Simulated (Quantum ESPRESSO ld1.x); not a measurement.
All-electron atom: Cf5+ in [Rn] 5f7.

Method: scalar-relativistic Kohn-Sham, revPBE, spin-unpolarised, spherical densities, point nucleus; computed with ld1.x of Quantum ESPRESSO 7.5.

Energy parts (hartree):
part                      energy
total                 -32941.150
kinetic                40016.792
electron-nucleus      -84344.473
Hartree                11914.985
exchange-correlation    -528.455

Orbitals (lengths in bohr, moments of r in powers of bohr; <r^-3> diverges for s and p1/2):
orbital	occ.	eigenvalue (hartree)	<1/r>	<r^-3>	<r^2>
1s	2	-4994.43	139.0	-	0.0002169
2s	2	-959.121	32.76	-	0.003215
2p	6	-776.609	26.21	62530	0.002992
3s	2	-248.811	11.98	-	0.02063
3p	6	-198.950	10.16	15560	0.02279
3d	10	-160.222	9.354	1622	0.01909
4s	2	-67.4882	5.244	-	0.09392
4p	6	-51.2642	4.521	4231	0.1119
4d	10	-36.5168	4.080	407.2	0.1211
4f	14	-21.4176	3.742	93.41	0.1158
5s	2	-17.2558	2.415	-	0.3863
5p	6	-12.0847	2.060	1078	0.4961
5d	10	-7.06520	1.736	87.62	0.6657
6s	2	-4.27971	1.064	-	1.740
6p	6	-2.95303	0.8597	199.8	2.535
5f	7	-2.43416	1.249	11.61	1.283
6d	0	-1.73380	0.6321	11.54	4.517
7s	0	-1.59872	0.4884	-	7.633

The highest occupied level is 5f at -66.237 eV. For comparison, the ionisation energy in NIST's Atomic Spectra Database is 75 eV (theoretical). In exact Kohn-Sham theory the highest level is minus the ionisation energy, but local and semilocal functionals leave it too shallow, through self-interaction and a potential that decays too fast; potentials with the right tail come closer.

Beside tabulated values, note that spin-unpolarised runs miss the spin-polarisation part of the exchange energy of open shells, and scalar-relativistic runs lack spin-orbit coupling.

Timing: the calculation behind this took 0.96 s of wall time on one thread of Intel Xeon at 2.6 GHz. The host was shared, so the time is rough.
